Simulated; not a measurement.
Results of a calculation; reference values are marked as such.
The tantalum ion Ta3+, configuration [Xe] 4f14 5d1 6p1 (not the ground configuration). Code: a radial shooting solver on a logarithmic mesh with Libxc functionals. Model: Dirac Kohn-Sham, PBE, spin-unpolarised, spherical densities, finite nucleus; open shells fill j = l - 1/2 first; Fermi nuclear charge, rms radius 5.3507 fm.

Unscreened Slater integrals over Kohn-Sham orbitals (eV). Large and small components are both included. Empty in this configuration: 5d5/2.

F0(6p1/2,6p1/2): 8.0530
F0(6p1/2,5d3/2): 9.5327
G1(6p1/2,5d3/2): 2.0158
F0(6p1/2,4f7/2): 10.615
G4(6p1/2,4f7/2): 0.35500
F0(6p1/2,4f5/2): 10.625
G2(6p1/2,4f5/2): 0.38275
F0(6p1/2,5d5/2): 9.4890
G3(6p1/2,5d5/2): 1.7016
F0(5d3/2,5d3/2): 13.956
F2(5d3/2,5d3/2): 7.3181
F0(5d3/2,4f7/2): 17.847
F2(5d3/2,4f7/2): 4.3654
G3(5d3/2,4f7/2): 1.5603
G5(5d3/2,4f7/2): 1.2039
F0(5d3/2,4f5/2): 17.877
F2(5d3/2,4f5/2): 4.3001
G1(5d3/2,4f5/2): 1.7724
G3(5d3/2,4f5/2): 1.5109
F0(5d3/2,5d5/2): 13.786
F2(5d3/2,5d5/2): 7.2271
G2(5d3/2,5d5/2): 7.2213
G4(5d3/2,5d5/2): 4.7847
F0(4f7/2,4f7/2): 39.314
F2(4f7/2,4f7/2): 18.821
F4(4f7/2,4f7/2): 11.836
F6(4f7/2,4f7/2): 8.5225
F0(4f7/2,4f5/2): 39.621
F2(4f7/2,4f5/2): 18.975
F4(4f7/2,4f5/2): 11.934
G2(4f7/2,4f5/2): 18.907
G4(4f7/2,4f5/2): 11.893
G6(4f7/2,4f5/2): 8.5651
F0(4f7/2,5d5/2): 17.458
F2(4f7/2,5d5/2): 4.1613
F4(4f7/2,5d5/2): 1.9837
G1(4f7/2,5d5/2): 1.7055
G3(4f7/2,5d5/2): 1.4565
G5(4f7/2,5d5/2): 1.1274
F0(4f5/2,4f5/2): 39.933
F2(4f5/2,4f5/2): 19.136
F4(4f5/2,4f5/2): 12.038
F0(4f5/2,5d5/2): 17.486
F2(4f5/2,5d5/2): 4.0980
F4(4f5/2,5d5/2): 1.9397
G1(4f5/2,5d5/2): 1.6318
G3(4f5/2,5d5/2): 1.4071
G5(4f5/2,5d5/2): 1.0921
F0(5d5/2,5d5/2): 13.623
F2(5d5/2,5d5/2): 7.1472
F4(5d5/2,5d5/2): 4.7353

Cost: the calculation behind this took 0.26 s (wall time) on one thread of Arm Neoverse N1. The host was shared with other jobs.
